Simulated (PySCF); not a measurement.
SMILES OB(O)c1ccccc1 (GFN2-xTB optimised geometry):

```
16

O      2.734     1.062    -0.104
B      1.947    -0.046    -0.004
O      2.562    -1.244     0.096
C      0.365    -0.008    -0.002
C     -0.363    -1.199     0.000
C     -1.745    -1.199     0.000
C     -2.438     0.000     0.000
C     -1.739     1.195     0.000
C     -0.356     1.187    -0.001
H      2.278     1.899    -0.179
H      3.519    -1.185     0.087
H      0.182    -2.131     0.002
H     -2.286    -2.135     0.001
H     -3.519     0.004     0.001
H     -2.274     2.134     0.002
H      0.169     2.135     0.002
```

Method: PBE/def2-TZVP in PySCF.

Q: What are the frontier orbital energies and the dipole moment?

A: HOMO-2 -7.49 eV, HOMO-1 -6.39 eV, HOMO -6.34 eV, LUMO -1.66 eV, LUMO+1 -1.12 eV; dipole moment 1.13 D.

On the same geometry PBE0/def2-TZVP (PySCF 2.14.0) gives HOMO-2 -9.01 eV, HOMO-1 -7.39 eV, HOMO -7.33 eV, LUMO -0.79 eV, LUMO+1 -0.20 eV; dipole moment 1.20 D.

Meta-Löwdin charges at PBE/def2-TZVP: O1 -0.51, B2 0.38, O3 -0.49, C4 -0.11, C5 -0.10, C6 -0.12, C7 -0.11, C8 -0.12, C9 -0.11, H10 0.35, H11 0.35, H12 0.13, H13 0.12, H14 0.12, H15 0.12, H16 0.10.
